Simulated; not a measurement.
`NC#CC[SiH3]` → `C[SiH2]C1=NC1`  (isomerisation)

Gas-phase electronic energies from the program, PBE0-D4/def2-TZVP geometries. CCSD(T)/CBS is the MP2 limit (def2-TZVPP, def2-QZVPP) plus CCSD(T) − MP2 in def2-TZVPP, frozen cores. Functionals use def2-TZVPP. HSE06 is defined as in plane-wave codes. Each species was taken in one conformer, which may not be the lowest.

Task: Is it downhill or uphill in electronic energy at CCSD(T)/CBS, and by how much? (An estimate is asked.)

Result: The calculation gave: Downhill: ΔE = -27.7 kJ/mol.

Task: What do these levels give: PBE-D4, BLYP-D4, B97M-V, r2SCAN0-D4, HSE06-D4, ωB97X-V, ωB97M-V, PBE-QIDH, r2SCAN0, BHLYP, HF/def2-QZVPP, MP2/CBS(def2)? (Estimate.)

Result: Computed: PBE-D4 -30.1, BLYP-D4 -20.1, B97M-V -36.2, r2SCAN0-D4 -27.0, HSE06-D4 -27.5, ωB97X-V -36.3, ωB97M-V -28.2, PBE-QIDH -26.8, r2SCAN0 -26.8, BHLYP -12.5, HF/def2-QZVPP -8.2, MP2/CBS(def2) -24.3 kJ/mol.

Largest T1 diagnostic among the species: 0.012.

In def2-TZVPP, CCSD(T) changes the Hartree–Fock value by −24.0 kJ/mol (the triples alone add −4.1 kJ/mol) and MP2 changes it by −20.6 kJ/mol. From r2SCAN to r2SCAN0 (25 % exact exchange), in def2-TZVPP and without D4, ΔE moves by +3.9 kJ/mol. At CCSD(T), def2-SVP lies −4.4 kJ/mol from the extrapolated value and def2-TZVPP −4.0 kJ/mol.

Wall-clock times of runs on species here (12 atoms): BLYP-D4/def2-TZVPP single point (2 runs), 1.8 to 2.1 s each; PBE0-D4/def2-TZVP vibrational analysis (2 runs), 2.2 to 2.5 min each. They ran on 4 threads of AMD EPYC 7B13 or Arm Neoverse V2. The hosts were shared, so the times are rough. The program was a development build.
